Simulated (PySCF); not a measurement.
# Spinor energies of Hs⁷⁵⁺ (hassium, charge +75)

Start: [Ar] 3d10 4s2 4p3; 4p1/2 filled at m_j = -1/2, +1/2; 4p3/2 filled at m_j = +3/2. Calculated with PySCF 2.14 in an uncontracted even-tempered set (15 s from 16 bohr⁻², ratio 2.8; 14 p from 21 bohr⁻², ratio 2.8; 9 d from 38 bohr⁻², ratio 2.8; 4 f from 87 bohr⁻², ratio 3): generalised Hartree-Fock with the X2C-1e Hamiltonian and a Gaussian nucleus; spin-orbit coupling (SO) screened by Boettger's factors.

```csv
spinor shell,electrons,"ε, screened SO (eV)",weight of nominal j (screened SO),"rms radius, screened SO (bohr)"
1s1/2,2,-179392.3,1.000,0.0116
2s1/2,2,-40185.9,1.000,0.0474
2p1/2,2,-39158.0,1.000,0.0390
2p3/2,4,-30318.8,1.000,0.0508
3s1/2,2,-14316.5,1.000,0.121
3p1/2,2,-13862.2,1.000,0.114
3p3/2,4,-11632.8,1.000,0.135
3d3/2,4,-10978.9,1.000,0.116
3d5/2,6,-10571.7,1.000,0.121
4s1/2,2,-6900.1,1.000,0.253
4p1/2,2,-6721.1,1.000,0.243
4p3/2,1,-5964.6,1.000,0.268
```

```json
{"quantity": "E (hartree)", "screened SO": "-37373.49607"}
{"quantity": "M_J", "screened SO": "3/2"}
{"quantity": "⟨J²⟩", "screened SO": "3.750"}
{"quantity": "⟨L²⟩", "screened SO": "2.914"}
{"quantity": "⟨S²⟩", "screened SO": "1.713"}
```

Each row is a mean over spinors that exchange with the open shell spreads, by up to 21.153 eV (4s1/2).

Breit and QED terms are absent; they matter most for the inner s and p1/2 levels.

Densities and radii are taken from the X2C orbitals without a picture-change correction, which distorts them close to the nucleus.

Timing: the PySCF run behind this took 23 s on one thread of Arm Neoverse N1. The host was shared with other jobs, which can slow a run. Work shared with other runs, such as the integrals, isn't counted.
